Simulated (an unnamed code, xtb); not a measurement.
One start relaxed at several levels (xtb for GFN2-xTB, else the unnamed code in def2-TZVP; the unnamed code runs unrestricted): C3H9Si (intended: SMILES [CH2][SiH](C)C), bond C4-H12 stretched by 0.9 A.

```xyz
13

C     -1.7391     0.4337     0.8672
Si    -0.4268    -0.3235    -0.1870
C      0.9805    -1.0101     0.9118
C      0.3596     0.9853    -1.3346
H     -2.7334     0.0300     0.9393
H     -1.5658     1.2993     1.4830
H     -0.9926    -1.4157    -0.9955
H      1.7836    -1.4204     0.3071
H      0.6172    -1.7988     1.5626
H      1.4019    -0.2306     1.5403
H     -0.3237     1.2746    -2.1291
H      2.0169     0.2919    -2.1803
H      0.6211     1.8842    -0.7844
```
Charge 0, spin multiplicity 2.

Saddle points are followed down their imaginary modes. Bonds are judged by distance (1.2 times the sum of covalent radii, 1.32 for bridging hydrogen, 1.5 where pieces are held stiffly; atoms across a flat four-ring of two O, N, S or halogen bridges, and doubly bridged s-block atoms, are not joined).

The multiplicity alone is fixed; the levels may sit in different spatial states.

| level | first stationary point | lowering from it (kcal/mol) | final structure | point group | C–Si bonds (Å) | C–H bonds (Å) | Si–H bonds (Å) | lowest mode (cm⁻¹) | rough cost (core-s, shared machine) |
|---|---|---|---|---|---|---|---|---|---|
| GFN2-xTB | minimum | 0.0 | same bonds | Cs | 1.848 to 1.904 | 1.076 to 1.086 | 1.480 | 58 | - |
| PBE | first-order saddle, 55i cm⁻¹ | 0.2 | same bonds | Cs | 1.852 to 1.886 | 1.094 to 1.100 | 1.509 | 59 | 1000 |
| PBE0 | [?] | [?] | same bonds | Cs | [?] | [?] | [?] | 67 | 2000 |

Question: Estimate the withheld PBE0 entries.

Answer: 
- PBE0, first stationary point: first-order saddle, 58i cm⁻¹
- PBE0, C–Si bonds (Å): 1.847 to 1.874
- PBE0, C–H bonds (Å): 1.087 to 1.093
- PBE0, Si–H bonds (Å): 1.498
- PBE0, lowering from it (kcal/mol): 0.2

GFN2-xTB: Another start of this set ends 22.9 kcal/mol lower at this level (CC(C)[SiH2]; C1).
GFN2-xTB: This xTB method has no spin polarisation; the multiplicity only sets the occupations.
PBE, PBE0: At the end point <S²> = 0.75.
